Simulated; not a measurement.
Ce II, configuration [Kr] 4d10 4f1 5s1.5 5p6 5d2 6d0.5 (fractional occupations, a model configuration). Method: non-relativistic Kohn-Sham, revTPSS, spin-unpolarised, spherical densities, point nucleus; meta-GGA in the generalised Kohn-Sham scheme; relativity is left out, which matters for an element this heavy; computed with a radial shooting solver on a logarithmic mesh with Libxc functionals.

Normalised radial functions P(r) = r R(r), r in bohr:

```
   r/bohr * 5s (the largest magnitude, 0.939, reaches the edge; | marks zero)
 0.001201                             |*
 0.001409                             |*
 0.001667                             |*
 0.001957                             |*
 0.002314                             |*
 0.002716                             | *
 0.003213                             | *
  0.00377                             | *
  0.00446                             |  *
 0.005234                             |  *
 0.006192                             |  *
 0.007266                             |  *
 0.008527                             |   *
  0.01009                             |   *
  0.01184                             |   *
    0.014                             |   *
  0.01643                             |   *
  0.01944                             |  *
  0.02281                             |  *
  0.02698                             | *
  0.03166                             |*
  0.03746                            *|
  0.04396                          *  |
    0.052                        *    |
  0.06102                       *     |
  0.07161                      *      |
  0.08471                       *     |
   0.0994                        *    |
   0.1176                           * |
    0.138                             | *
   0.1632                             |     *
   0.1916                             |        *
   0.2266                             |         *
   0.2659                             |       *
   0.3146                             | *
   0.3691                        *    |
   0.4332                  *          |
   0.5124               *             |
   0.6014                *            |
   0.7114                       *     |
   0.8348                             |   *
   0.9875                             |              *
    1.159                             |                      *
    1.371                             |                          *
    1.609                             |                         *
    1.903                             |                     *
    2.233                             |              *
    2.642                             |        *
      3.1                             |    *
    3.638                             | *
    4.303                             |*
     5.05                             *
    5.974                             *
    7.011                             *
    8.293                             *
    9.732                             *
    11.51                             *
    13.51                             *
    15.98                             *
    18.75                             *
    22.19                             *
    26.03                             *
```

5s: eigenvalue -44.375 eV, 4 radial nodes at r = 0.0335, 0.128, 0.332, 0.789 bohr, <r> = 1.59 bohr, 90 % of the charge inside 2.28 bohr.

Time and hardware: the run behind this took 0.19 s of wall time on one thread (processor not recorded).
